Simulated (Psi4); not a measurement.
C₂H₇AlO, triplet, geometry from GFN2-xTB (such geometries of metal compounds can be far from the true shape) (a higher spin typed on purpose: for a closed-shell molecule this is an excited state).

The Psi4 input:
```
memory 2 GB

molecule mol {
0 3
  Al   -0.219002    0.055926   -0.148551
  C    -1.388145   -1.830206    0.382372
  H    -0.803359   -2.682541    0.058550
  H    -2.331104   -1.767557   -0.149284
  H    -1.534779   -1.835914    1.455580
  C     0.520910    2.051669   -0.970627
  H     1.431702    1.862237   -1.525498
  H     0.700282    2.708864   -0.128468
  H    -0.266375    2.430867   -1.612613
  O     1.120823   -0.286221    0.760266
  H     1.887483   -0.482000    1.280300
}

set basis cc-pvdz
set reference uks

energy('blyp')
print_variables()
```

### Question
What does this run give for the <S^2>, number of basis functions, total energy, nuclear repulsion energy?

### Answer

The <S^2> comes out as 2.005 and the number of basis functions is 95. The total energy is -10827.3424 eV and the nuclear repulsion energy comes out as 146.7773 Eh.

These values belong to the state on which the SCF converged, which isn't shown to be the lowest.
